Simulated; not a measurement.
Gas-phase electronic energies from the program, PBE0-D4/def2-TZVP geometries. CCSD(T)/CBS is the MP2 limit (def2-TZVPP, def2-QZVPP) plus CCSD(T) − MP2 in def2-TZVPP, frozen cores. DFT in def2-TZVPP. For Ge outer-core shells are correlated without core-valence functions, which leaves a few kJ/mol of doubt a bond. Scalar relativity is left out up to krypton. One conformer a species, not always the lowest.

`C=CN(C)[SiH3]` + `[NH2][GeH2][F]` → `C=C[NH][GeH2][F]` + `CN[SiH3]`  (substitution at a C–N bond)

`C=CN(C)[SiH3]`:

Z-matrix (Å, degrees):
```
C
N 1 1.445
H 1 1.097 2 111.6
H 1 1.096 2 110.6 3 -120.3
H 1 1.092 2 110.1 3 120.3
C 2 1.380 1 117.3 3 62.5
Si 2 1.732 1 119.7 3 -109.5
C 6 1.336 2 126.9 1 -0.3
H 6 1.087 2 113.7 1 179.0
H 7 1.486 2 108.9 1 -48.9
H 7 1.483 2 107.4 1 -169.4
H 7 1.491 2 112.8 1 70.3
H 8 1.081 6 119.4 2 178.7
H 8 1.082 6 123.1 2 -1.2
```

`[NH2][GeH2][F]`:

Z-matrix (Å, degrees):
```
Ge
F 1 1.752
N 1 1.811 2 111.5
H 1 1.530 2 105.1 3 -118.3
H 1 1.530 2 105.1 3 118.3
H 3 1.009 1 116.2 2 65.7
H 3 1.009 1 116.2 2 -65.7
```

`C=C[NH][GeH2][F]`:

Z-matrix (Å, degrees):
```
Ge
F 1 1.745
N 1 1.813 2 110.1
H 1 1.529 2 105.6 3 117.1
H 1 1.529 2 105.4 3 -117.4
C 3 1.383 1 124.9 2 82.8
H 3 1.009 1 118.8 2 -82.9
C 6 1.331 3 126.4 1 -169.4
H 6 1.087 3 113.9 1 11.6
H 8 1.080 6 120.1 3 -178.6
H 8 1.085 6 122.1 3 1.3
```

`CN[SiH3]`:

Z-matrix (Å, degrees):
```
C
N 1 1.447
H 1 1.093 2 109.5
H 1 1.094 2 110.9 3 -117.8
H 1 1.098 2 113.8 3 120.2
Si 2 1.716 1 123.0 3 -36.9
H 2 1.007 1 113.6 3 170.5
H 6 1.486 2 107.4 1 175.3
H 6 1.488 2 108.6 1 55.3
H 6 1.496 2 115.3 1 -64.3
```

Problem. Is it downhill or uphill in electronic energy at CCSD(T)/CBS, and by how much? (Estimate.)

Solution. The program gave: Uphill: ΔE = +21.8 kJ/mol.

Problem. What do these levels give: PBE-D4, r2SCAN-D4, ωB97M-V, PBE0, HF/def2-TZVPP, MP2/def2-QZVPP? (An estimate is asked.)

Solution. The program gave: PBE-D4 20.6, r2SCAN-D4 21.3, ωB97M-V 20.7, PBE0 17.5, HF/def2-TZVPP 10.3, MP2/def2-QZVPP 25.1 kJ/mol.

Largest T1 diagnostic among the species: 0.012.

The D4 term adds +5.2 kJ/mol with B3LYP and +2.8 kJ/mol with PBE0; it sums over pairs of atoms, weighted by their polarisabilities, and B3LYP, whose exchange is more repulsive, gets the larger term. In def2-TZVPP, CCSD(T) changes the Hartree–Fock value by +11.3 kJ/mol (the triples alone add +2.2 kJ/mol) and MP2 changes it by +14.8 kJ/mol.

B3LYP here is the variant with VWN-RPA as its local correlation; programs differ in this.

Wall times of runs on species here (7 to 14 atoms): PBE-D4/def2-TZVPP single point (4 runs), 1.8 to 4.6 s each on 2 to 4 threads; r2SCAN-D4/def2-TZVPP single point (4 runs), 3.5 to 7.5 s each on 2 to 4 threads; CCSD(T)/def2-QZVPP single point, 8 s on one NVIDIA H100 GPU, with 2 threads; wB97M-V/def2-TZVPP single point (4 runs), 9 to 17 s each on 2 to 4 threads; MP2/def2-QZVPP single point (3 runs), 30 to 35 s each on 2 to 4 threads; PBE0-D4/def2-TZVP vibrational analysis (3 runs), 51 s to 3.8 min each on 2 to 4 threads. They ran on various AMD EPYC, Arm Neoverse and Intel Xeon processors (where recorded). Some hosts and some GPUs were shared, and the program was a development build.
